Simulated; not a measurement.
`F[CH2][GeH2][GeH3]` + H₂ → digermane + fluoromethane  (hydrogenolysis of a Ge–C bond)

Gas-phase electronic energies from the program, PBE0-D4/def2-TZVP geometries. CBS: MP2 limit from def2 TZ/QZ plus the TZ coupled-cluster correction, frozen cores. This one scheme is used for every species. Functionals use def2-TZVPP. B3LYP here is the variant with VWN-RPA as its local correlation; programs differ in this. For Ge outer-core shells are correlated without core-valence functions, which leaves a few kJ/mol of doubt a bond. Scalar relativity is left out up to krypton. Each species was taken in one conformer, which may not be the lowest.

`F[CH2][GeH2][GeH3]`:

Z-matrix (Å, degrees):
```
C
Ge 1 1.981
F 1 1.387 2 110.0
H 1 1.093 2 110.4 3 -119.5
H 1 1.093 2 111.1 3 119.8
Ge 2 2.421 1 109.5 3 50.7
H 2 1.542 1 107.6 3 171.5
H 2 1.539 1 109.2 3 -70.9
H 6 1.538 2 109.7 1 54.3
H 6 1.535 2 110.5 1 -65.8
H 6 1.537 2 110.3 1 173.8
```

H₂:

Z-matrix (Å, degrees):
```
H
H 1 0.746
```

`[GeH3][GeH3]`:

Z-matrix (Å, degrees):
```
Ge
Ge 1 2.420
H 1 1.537 2 110.3
H 1 1.537 2 110.4 3 120.0
H 1 1.537 2 110.3 3 -120.0
H 2 1.537 1 110.4 3 -179.4
H 2 1.537 1 110.3 3 -59.4
H 2 1.537 1 110.3 3 60.6
```

`CF`:

Cartesian coordinates in Å:
```
C 0.044 -0.037 0.021
F -0.943 0.803 -0.444
H -0.060 -1.011 -0.463
H -0.061 -0.147 1.102
H 1.020 0.393 -0.216
```

| level | ΔE (kJ/mol) | difference from CCSD(T)/CBS |
| --- | --- | --- |
| PBE-D4 | -44.5 | 4.3 |
| r2SCAN-D4 | -47.6 | 1.2 |
| B3LYP-D4 | -50.3 | -1.5 |
| ωB97X-V | -51.2 | -2.4 |
| ωB97M-V | -49.6 | -0.8 |
| B3LYP | -59.2 | -10.4 |
| HF/def2-TZVPP | -77.8 | -29.0 |
| MP2/def2-TZVPP | -45.2 | 3.6 |
| MP2/def2-QZVPP | -45.1 | 3.7 |
| MP2/CBS(def2) | -44.3 | 4.5 |
| CCSD(T)/CBS | -48.8 | 0 |

Largest T1 diagnostic among the species: 0.012.

From PBE to PBE0 (25 % exact exchange), in def2-TZVPP and without D4, ΔE moves by −6.2 kJ/mol. The D4 term adds +9.0 kJ/mol with B3LYP and +5.0 kJ/mol with PBE0; it sums over pairs of atoms, weighted by their polarisabilities, and B3LYP, whose exchange is more repulsive, gets the larger term. In def2-TZVPP, CCSD(T) changes the Hartree–Fock value by +28.1 kJ/mol (the triples alone add +5.0 kJ/mol) and MP2 changes it by +32.6 kJ/mol.

CCSD(T)/CBS has its own doubt, a few kJ/mol and more with outer-core shells, so smaller differences from it don't rank the levels.

Wall-clock times of runs on species here (2 to 11 atoms): PBE-D4/def2-TZVPP single point (4 runs), 0.1 to 3.7 s each on 2 threads; CCSD(T)/def2-TZVPP single point (4 runs), 0.1 to 4 s each on 2 threads, plus one NVIDIA H100 GPU for 2 of the runs; r2SCAN-D4/def2-TZVPP single point (4 runs), 0.2 to 7.5 s each on 2 threads; MP2/def2-QZVPP single point, 4.5 s on one NVIDIA H100 GPU, with 2 threads; CCSD(T)/def2-QZVPP single point (3 runs), 0.15 to 16 s each on 2 threads, plus one NVIDIA H100 GPU for one of the runs; PBE0-D4/def2-TZVP relaxation (4 runs), 0.15 to 24 s each on 2 threads, plus one NVIDIA H100 GPU for one of the runs. The processor was AMD EPYC 7R13 (where recorded). Some hosts and some GPUs were shared, so the times are rough. The program was a development build.
